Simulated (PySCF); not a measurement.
## Computed properties of tert-butanol (C₄H₁₀O), SMILES CC(C)(O)C

tert-butanol (C4H10O), SMILES CC(C)(C)O. Geometry: PBE0-D3(BJ)/def2-SVP. Other conformers were not sampled. All values are computed for the isolated molecule unless a solvent is named; none is compared with measurement here.

**Structure.** The optimised structure has Cs symmetry. All 39 harmonic modes at PBE0-D3(BJ)/def2-SVP (PySCF) are real, so it is a minimum. With heavy atoms numbered as in [CH3:1][C:2]([CH3:3])([CH3:4])[OH:5], the shortest bond between them is C2–O5 at 1.419 Å and the longest C2–C3 at 1.528 Å.

**Vibrations.** The strongest infrared lines (harmonic, unscaled, degenerate partners summed) lie at 314 cm⁻¹ (78 km/mol, H 92 %), 1258 cm⁻¹ (70 km/mol, C 67 %, H 27 %), 1163 cm⁻¹ (66 km/mol, H 67 %, C 28 %). The softest mode is at 212 cm⁻¹ and the zero-point energy is 85.3 kcal/mol.

**Electronic structure.** r2SCAN/def2-TZVP (PySCF) places the frontier levels at -6.44 and 0.69 eV, a gap of 7.13 eV, and gives a dipole moment of 1.49 D and a mean polarisability of 55.9 bohr³. PBE/def2-TZVP (PySCF) at the same geometry gives -6.10 and -0.01 eV, so its gap is 1.04 eV narrower. An orbital gap is neither the optical nor the fundamental gap.

**Excitations.** TDDFT-CAM-B3LYP/def2-SVPD (PySCF) has S1 at 7.08 eV (175 nm, f = 0.021, weak); the most intense of the 10 singlets computed lies at 9.76 eV (f = 0.08). T1 (TDA) is at 6.81 eV. TDDFT-PBE/def2-SVPD (PySCF) puts S1 at 5.98 eV. No vertical singlet excitation falls in the visible range (under 3.1 eV).

**NMR.** GIAO shifts at KT2/pcSseg-1 (PySCF) (non-relativistic, atoms alike by connectivity averaged): ¹³C from 34.2 to 71.3 ppm against TMS; ¹H from -0.1 to 1.5 ppm against TMS.

**Solvation.** SMD-M06-2X/def2-SVP (PySCF) gives -3.6 kcal/mol in water, -6.2 kcal/mol in ethanol, -4.0 kcal/mol in tetrahydrofuran (1 M in both phases, gas-phase geometry); of these solvents ethanol holds the molecule best.
